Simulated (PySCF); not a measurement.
Choosing a molecule for a target property.

Species are written as SMILES; each is one conformer at its optimised geometry, gas phase, non-relativistic unless stated. Electronic properties by PySCF.

The conformers computed, where there is a choice (atom-mapped SMILES and torsion angles):
- `[CH3:1][S:2](=[O:3])(=[O:4])[C@@H:5]1[CH2:6][CH2:7][S:8]1(=[O:9])=[O:10]`: C1–S2–C5–C6 161°
- `[H]/[N:4]=[C:3](\[N:2]=[CH2:1])[CH2:5][CH2:6][S:7][SiH3:8]`: C1–N2–C3–N4 87°, N2–C3–C5–C6 -176°, C3–C5–C6–S7 76°, C5–C6–S7–Si8 -88°
- `[CH3:1][C:2]([CH3:3])([CH3:4])[c:5]1[p:6][cH:7][p:8][cH:9][p:10]1`: C1–C2–C5–P6 -8°
- `[CH3:1][S:2][S:3][CH3:4]`: C1–S2–S3–C4 91°

(1) Wanted: HOMO energy between -7 eV and -6.8 eV (PBE0/pcSseg-1) and dipole moment below 4 D (PBE0/pcSseg-1), at GFN2-xTB geometries. Which candidate meets both?
A. `CSSC` (C2H6S2)
B. `C#Cc1pcc(C)cc1C` (C9H9P)
C. `CC(C)(C)c1pcpcp1` (C7H11P3)
D. `[H]/N=C(/CCS[SiH3])N=C` (C4H10N2SSi)
E. `O=S(C)(=O)[C@H]1S(=O)(CC1)=O` (C4H8O4S2)

(2) Wanted: HOMO–LUMO gap between 5 eV and 8 eV (PBE0/pcSseg-1) and smallest rotational constant above 0.73 GHz (GFN2-xTB), at GFN2-xTB geometries. Which candidate meets both?
A. `O=S(C)(=O)[C@H]1S(=O)(CC1)=O` (C4H8O4S2)
B. `[H]/N=C(/CCS[SiH3])N=C` (C4H10N2SSi)
C. `CSSC` (C2H6S2)
D. `CC(C)(C)c1pcpcp1` (C7H11P3)
E. `C#Cc1pcc(C)cc1C` (C9H9P)

Results:

(1) A. Computed values:
```csv
species,HOMO energy,dipole moment
O=S(C)(=O)[C@H]1S(=O)(CC1)=O (C4H8O4S2),-8.53 eV,1.71 D
CC(C)(C)c1pcpcp1 (C7H11P3),-7.11 eV,1.21 D
CSSC (C2H6S2),-6.86 eV,2.16 D
C#Cc1pcc(C)cc1C (C9H9P),-6.68 eV,2.38 D
[H]/N=C(/CCS[SiH3])N=C (C4H10N2SSi),-6.38 eV,5.84 D
```

(2) C. Computed values:
```
                                species  HOMO–LUMO gap  smallest rotational constant
             CC(C)(C)c1pcpcp1 (C7H11P3)        4.70 eV                     0.501 GHz
                C#Cc1pcc(C)cc1C (C9H9P)        4.94 eV                     0.635 GHz
    [H]/N=C(/CCS[SiH3])N=C (C4H10N2SSi)        5.07 eV                     0.690 GHz
                          CSSC (C2H6S2)        6.75 eV                     2.581 GHz
O=S(C)(=O)[C@H]1S(=O)(CC1)=O (C4H8O4S2)        8.48 eV                     0.772 GHz
```

Timing: 5 timed runs behind this (PBE0/pcSseg-1 NMR shielding; inputs of 10 to 21 atoms) needed 11 to 81 s of wall time each (median 52 s), on one thread of Arm Neoverse V1 or Intel Xeon Platinum 8488C (where recorded). Some hosts were shared, so the times are rough.
